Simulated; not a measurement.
Compare A (`[AlH2][NH][SiH2]CCl`) with its isomer B (`[NH2][AlH][CH2][SiH2]Cl`).

Program: an electronic-structure code. Geometries: PBE0-D4/def2-TZVP. ΔE: electronic, gas phase. CCSD(T)/CBS adds triple-zeta CCSD(T) − MP2 to the extrapolated MP2 energy (def2 sets, frozen cores). Functionals use def2-TZVPP. B3LYP here is the variant with VWN-RPA as its local correlation; programs differ in this. Each species was taken in one conformer, which may not be the lowest. Close contacts that the SMILES don't draw, and that count in the energies: Cl···Al 2.61 Å in `[AlH2][NH][SiH2]CCl`.

A:

```xyz
12

Al    1.074    0.984    1.342
N    -0.664    0.497    1.079
Si   -1.004   -0.780    0.009
C     0.029   -0.495   -1.574
Cl    1.637    0.152   -1.064
H     2.035   -0.056    2.053
H     1.386    2.540    1.301
H    -1.351    1.238    1.101
H    -0.557   -2.093    0.540
H    -2.431   -0.850   -0.407
H     0.245   -1.397   -2.147
H    -0.398    0.260   -2.234
```

B:

```xyz
12

N    -1.824    1.185    0.261
Al   -1.314   -0.475    0.565
C     0.361   -1.128   -0.215
Si    1.769    0.060   -0.269
Cl    1.269    1.686   -1.453
H    -1.305    1.845   -0.295
H    -2.667    1.604    0.617
H    -2.231   -1.394    1.471
H     0.161   -1.465   -1.241
H     0.683   -2.014    0.347
H     2.089    0.594    1.080
H     3.008   -0.499   -0.867
```

Question: Which is lower in electronic energy at CCSD(T)/CBS, and by how much? (Best estimate.)

Answer: The calculation gave: B, by 29.8 kcal/mol.

Question: Give E(B) − E(A) in kcal/mol with MP2/def2-TZVPP, PBE-D4, B3LYP, HF/def2-TZVPP, B3LYP-D4, CCSD/def2-TZVPP, r2SCAN-D4. (Estimate.)

Answer: Computed: MP2/def2-TZVPP -30.6, PBE-D4 -29.1, B3LYP -30.7, HF/def2-TZVPP -30.5, B3LYP-D4 -29.3, CCSD/def2-TZVPP -29.8, r2SCAN-D4 -30.1. None reverses the order clearly.

Largest T1 diagnostic: 0.011.

The D4 term adds +1.4 kcal/mol with B3LYP and +0.6 kcal/mol with PBE0; it sums over pairs of atoms, weighted by their polarisabilities, and B3LYP, whose exchange is more repulsive, gets the larger term.

Wall times of runs on species here (12 atoms): PBE-D4/def2-TZVPP single point (2 runs), 2.2 to 2.6 s each; PBE0-D4/def2-TZVPP single point (2 runs), 3.1 s each; r2SCAN-D4/def2-TZVPP single point (2 runs), 3.7 to 4.2 s each; PBE0-D4/def2-TZVP relaxation (2 runs), 34 to 61 s each; CCSD(T)/def2-TZVPP single point (2 runs), 1.8 to 2 min each; PBE0-D4/def2-TZVP vibrational analysis, 2.5 min. They ran on 4 threads of Intel Xeon Platinum 8488C. The hosts were shared with other jobs. The program was a development build.
